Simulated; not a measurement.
Reactions of `[OH][GaH][Br]`.

Gas-phase electronic energies from the program, PBE0-D4/def2-TZVP geometries. CBS: MP2 limit from def2 TZ/QZ plus the TZ coupled-cluster correction, frozen cores. This one scheme is used for every species, atoms too. Functionals use def2-TZVPP. Open shells (•) are unrestricted, without spin–orbit coupling. Spin–orbit coupling would lower the free atoms: a little for F. For Br, Ga outer-core shells are correlated without core-valence functions, so the limit isn't a true one: a few kJ/mol of doubt a bond, and 10 to 20 or more in all where bonds break to atoms. Scalar relativity is left out up to krypton. One conformer a species, not always the lowest. Close contacts that the SMILES don't draw, and that count in the energies: H···Si 1.63 Å in `O[SiH]1C[SiH2]1`; Ga···F 2.17 Å in `FC([SiH3])[O][GaH][Br]`.

| reaction | PBE-D4 (kJ/mol) | CCSD(T)/CBS(def2) (kJ/mol) |
| --- | --- | --- |
| `[OH][GaH][Br]` + `CCO[SiH2]Cl` → `[OH][Ga]([Cl])[Br]` + `CCO[SiH3]` | 12 | 10 |
| `[OH][GaH][Br]` + `F[SiH2]P[SiH3]` → `[F][GaH][Br]` + `O[SiH2]P[SiH3]` | 14 | 20 |
| `[OH][GaH][Br]` + `F[C](F)F`• → `[OH][Ga][Br]`• + `FC(F)F` | -125 | -119 |
| `[OH][GaH][Br]` + H₂O → `[OH][GaH][OH]` + HBr | 74 | 74 |
| `[OH][GaH][Br]` + `O[Si]1(S)C[SiH2]1` → `[OH][Ga]([SH])[Br]` + `O[SiH]1C[SiH2]1` | 15 | 11 |
| `[OH][GaH][Br]` + F• → `[OH][Ga][Br]`• + H–F | -267 | -236 |
| `[OH][GaH][Br]` + `OC(F)[SiH3]` → `FC([SiH3])[O][GaH][Br]` + H₂O | 3 | -5 |
| `[OH][GaH][Br]` + `[SiH3]`• → `[OH][Ga][Br]`• + SiH₄ | -59 | -47 |
| `[OH][GaH][Br]` + `CO[CH2][AlH][CH3]` → `CO[CH2][GaH][OH]` + `[CH3][AlH][Br]` | -32 | -39 |
| `[OH][GaH][Br]` + CH₃OH → `C[O][GaH][OH]` + HBr | 78 | 76 |

Largest T1 diagnostic: 0.015, for `[OH][GaH][OH]`.

Wall-clock times of runs on species here (2 to 14 atoms): PBE-D4/def2-TZVPP single point (26 runs), 0.2 to 4.7 s each on 2 to 4 threads, plus one NVIDIA H100 GPU for one of the runs; PBE0-D4/def2-TZVP vibrational analysis (24 runs), 0.8 s to 5.1 min each on 2 to 4 threads, plus one NVIDIA H100 GPU for 2 of the runs. They ran on various AMD EPYC, Arm Neoverse and Intel Xeon processors (where recorded). Some hosts and some GPUs were shared with other jobs. The program was a development build.
